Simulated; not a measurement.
V+, 22 electrons, occupied as [Ar] 3d3.5 4p0.5 (fractional occupations, a model configuration). All-electron calculation, non-relativistic Kohn-Sham, BLYP, spin-polarised, spherical densities, point nucleus; open shells are filled with parallel spins first. Program: a radial shooting solver on a logarithmic mesh with Libxc functionals.

Radial electron density D(r) = 4 pi r^2 rho(r):

```
   r/bohr * D(r) (the largest magnitude, 29.4, reaches the edge; | marks zero)
 0.002496 |*
 0.002859 |*
 0.003302 | *
 0.003783 | *
 0.004334 |  *
 0.004966 |   *
 0.005689 |    *
  0.00657 |     *
 0.007527 |       *
 0.008624 |         *
  0.00988 |           *
  0.01132 |              *
  0.01297 |                 *
  0.01498 |                     *
  0.01716 |                         *
  0.01966 |                             *
  0.02252 |                                  *
   0.0258 |                                      *
   0.0298 |                                           *
  0.03414 |                                              *
  0.03912 |                                                 *
  0.04481 |                                                  *
  0.05134 |                                                  *
   0.0593 |                                                *
  0.06793 |                                             *
  0.07783 |                                          *
  0.08917 |                                       *
   0.1022 |                                      *
    0.118 |                                       *
   0.1352 |                                          *
   0.1549 |                                              *
   0.1774 |                                                   *
   0.2033 |                                                      *
   0.2329 |                                                      *
    0.269 |                                                 *
   0.3081 |                                         *
    0.353 |                                *
   0.4045 |                        *
   0.4634 |                  *
   0.5351 |                *
   0.6131 |                 *
   0.7024 |                    *
   0.8048 |                     *
    0.922 |                    *
    1.065 |                 *
     1.22 |             *
    1.398 |         *
    1.601 |      *
    1.835 |   *
    2.119 | *
    2.427 | *
    2.781 |*
    3.186 |*
     3.65 *
    4.182 *
     4.83 *
    5.533 *
    6.339 *
    7.263 *
    8.321 *
     9.61 *
    11.01 *
```

D(r) has 3 maxima, at r = 0.0466, 0.217, 0.831 bohr, and minima at 0.105, 0.535 bohr, inside which lie 2.14, 10.52 electrons.

Run time: the run behind this needed 0.17 s of wall time on one thread (processor not recorded).
